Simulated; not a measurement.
Task: Fr3.6+, configuration [Xe] 4f14 5d(up 5, down 4.4) 6s2 6p4 (fractional occupations, a model configuration). All-electron calculation, scalar-relativistic Kohn-Sham, PBE, spin-polarised, spherical densities, point nucleus; open shells are filled with parallel spins first (spin-orbit coupling, left out, can overturn this in heavy ions). Program: a radial shooting solver on a logarithmic mesh with Libxc functionals. Some entries of the table are withheld. Estimate them.

orbital  occ.  eigenvalue (eV)  r(max) (bohr)
1s up       1        -101461.2       0.008941
1s down     1        -101461.1       0.008941
2s up       1        -18594.22        0.05249
2s down     1        -18594.09        0.05249
2p up       3        -15716.32        0.04426
2p down     3        -15716.19        0.04426
3s up       1        -4617.175         0.1482
3s down     1        -4617.094         0.1482
3p up       3        -3806.488         0.1497
3p down     3        -3806.397         0.1497
3d up       5        -3044.419         0.1221
3d down     5        -3044.304         0.1221
4s up       1        -1147.696         0.3315
4s down     1        -1147.539         0.3315
4p up       3        -882.4532         0.3519
4p down     3        -882.2988         0.3519
4d up       5        -595.7522         0.3561
4d down     5        -595.5755         0.3561
4f up       7        -284.5381         0.3142
4f down     7        -284.3385         0.3142
5s up       1        -261.6252         0.7032
5s down     1        -260.9726         0.7030
5p up       3        -183.0434         0.7814
5p down     3        -182.3275         0.7813
5d up       5              (1)         0.9026
5d down   4.4              (2)         0.9021
6s up       1              (3)          1.544
6s down     1              (4)          1.536
6p up       3              (5)          1.827
6p down     1              (6)          1.824

Result: 
(1) 5d up eigenvalue (eV): -96.3722
(2) 5d down eigenvalue (eV): -95.5006
(3) 6s up eigenvalue (eV): -63.7358
(4) 6s down eigenvalue (eV): -62.0137
(5) 6p up eigenvalue (eV): -44.9931
(6) 6p down eigenvalue (eV): -43.1690

The calculation behind this needed 0.27 s on one thread (processor not recorded).
